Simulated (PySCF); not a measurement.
The PySCF input:
```python
from pyscf import gto, scf, mcscf, mrpt
import numpy

mol = gto.M(
    atom='''
Ge    0.39246088    0.17602107    0.57626833
Cl    1.81785001   -1.28239652    0.02562159
Cl    0.72241763    1.90333519   -0.59311540
O    -1.22114042   -0.41562916    0.31916482
C    -1.90074770   -0.77401768   -0.87765814
C    -3.39649095   -0.75749685   -0.60814896
H     0.32535069    0.42928421    2.05673639
H    -1.65483027   -0.06952645   -1.68081996
H    -1.58113425   -1.77542374   -1.18755664
H    -3.70904235    0.23979074   -0.31007226
H    -3.93600927   -1.04924397   -1.50501459
H    -3.63507717   -1.44939176    0.19505916
''',
    basis='sto-3g',
    verbose=3,
)

mf = scf.RHF(mol)
mf.kernel()
mc = mcscf.CASSCF(mf, 2, 2)
mc.fix_spin_(ss=0.0)
mc.kernel()
occ = numpy.linalg.eigvalsh(mc.fcisolver.make_rdm1(mc.ci, mc.ncas, mc.nelecas))[::-1]
ss = mc.fcisolver.spin_square(mc.ci, mc.ncas, mc.nelecas)[0]
print('natural occupations', occ.round(4), ' <S^2>', round(ss, 4))
e2 = mrpt.NEVPT(mc).kernel()
print('E(NEVPT2) = %.10f' % (mc.e_tot + e2))
```

Problem. Give the NEVPT2 correction at the level CASSCF(2,2)+NEVPT2/STO-3G run with PySCF.

Solution. -0.1763 Eh

Problem. Give the SCF-reference HOMO-LUMO gap at the level CASSCF(2,2)+NEVPT2/STO-3G.

Solution. 16.80 eV

Problem. Predict the SCF-reference dipole moment from CASSCF(2,2)+NEVPT2/STO-3G.

Solution. 2.12 D

Problem. What is the computed SCF-reference Mulliken (on the basis functions themselves) charges in atom order (CASSCF(2,2)+NEVPT2/STO-3G)?

Solution. Ge1 1.06, Cl2 -0.36, Cl3 -0.36, O4 -0.42, C5 0.03, C6 -0.18, H7 -0.09, H8 0.05, H9 0.06, H10 0.07, H11 0.07, H12 0.07

Problem. Predict the total energy from CASSCF(2,2)+NEVPT2/STO-3G.

Solution. -3113.3946 Eh

Problem. Predict the nuclear repulsion energy from CASSCF(2,2)+NEVPT2/STO-3G.

Solution. 686.6608 Eh
